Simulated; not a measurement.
All-electron atom: Mt I in [Rn] 5f14 6d5 7s2 7d2 (a chosen configuration; the ground configuration is not known). Calculated with a radial shooting solver on a logarithmic mesh with Libxc functionals: scalar-relativistic Kohn-Sham, PBEsol, spin-unpolarised, spherical densities, point nucleus.

Unscreened Slater integrals over Kohn-Sham orbitals (cm^-1).

F0(7d,7d): 27336
F2(7d,7d): 14693
F4(7d,7d): 9741.0
F0(7d,6d): 35230
F2(7d,6d): 5161.4
F4(7d,6d): 1866.6
G0(7d,6d): 902.40
G2(7d,6d): 1145.7
G4(7d,6d): 934.71
F0(7d,7s): 34701
G2(7d,7s): 1448.7
F0(7d,5f): 36125
F2(7d,5f): 1941.7
F4(7d,5f): 692.28
G1(7d,5f): 451.67
G3(7d,5f): 424.95
G5(7d,5f): 348.88
F0(6d,6d): 110420
F2(6d,6d): 58905
F4(6d,6d): 39455
F0(6d,7s): 92041
G2(6d,7s): 33259
F0(6d,5f): 138030
F2(6d,5f): 41158
F4(6d,5f): 20537
G1(6d,5f): 14799
G3(6d,5f): 13034
G5(6d,5f): 10436
F0(7s,7s): 82498
F0(7s,5f): 104760
G3(7s,5f): 4938.6
F0(5f,5f): 256000
F2(5f,5f): 130070
F4(5f,5f): 86480
F6(5f,5f): 64161

Derived for the open shells (J is the average intra-shell exchange parameter used in DFT+U). 6d: Racah B = F2/49 - 5 F4/441 = 754.8 cm^-1, C = 35 F4/441 = 3131 cm^-1, C/B = 4.15, F4/F2 = 0.670, J = (F2 + F4)/14 = 7026 cm^-1. 7d: Racah B = F2/49 - 5 F4/441 = 189.4 cm^-1, C = 35 F4/441 = 773.1 cm^-1, C/B = 4.08, F4/F2 = 0.663, J = (F2 + F4)/14 = 1745 cm^-1.

Run time: the run behind this took 0.24 s (wall time) on one thread (processor not recorded).
